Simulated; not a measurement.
The mean radii <r> (bohr) of the occupied orbitals of an atom or ion are listed with their occupations. Method: scalar-relativistic Kohn-Sham, LDA (Slater exchange, Perdew-Zunger correlation), spin-polarised, spherical densities, finite nucleus; Fermi nuclear charge, rms radius of each element as measured or else 0.836 A^(1/3) + 0.57 fm; computed with a radial shooting solver on a logarithmic mesh with Libxc functionals.

orbital  occ.      <r>
1s up       1  0.01555
1s down     1  0.01555
2s up       1  0.06543
2s down     1  0.06543
2p up       3  0.05969
2p down     3  0.05969
3s up       1   0.1689
3s down     1   0.1689
3p up       3   0.1712
3p down     3   0.1712
3d up       5   0.1552
3d down     5   0.1552
4s up       1   0.3704
4s down     1   0.3704
4p up       3   0.3956
4p down     3   0.3956
4d up       5   0.4144
4d down     5   0.4144
4f up       7   0.4287
4f down     7   0.4284
5s up       1   0.8061
5s down     1   0.8056
5p up       3   0.9134
5p down     3   0.9130
5d up       5    1.133
5d down     4    1.134
6s up       1    1.822
6s down     1    1.822
7s up       1    3.620

Name the element and its charge. Open shells, if any, are filled with parallel spins first.

Answer. Z = 84, polonium, charge +4: Po4+ in [Xe] 4f14 5d9 6s2 7s1. The 1s radius gives Z: for a bare nucleus <r> = (2 gamma + 1)/(2Z) with gamma = sqrt(1 - (Z/c)^2), 0.01536 bohr for Z = 84, and screening makes it slightly larger (0.01555 here). The occupations add up to 80, and the charge is Z minus that.

The calculation behind this took 0.29 s (wall time) on one thread (processor not recorded).
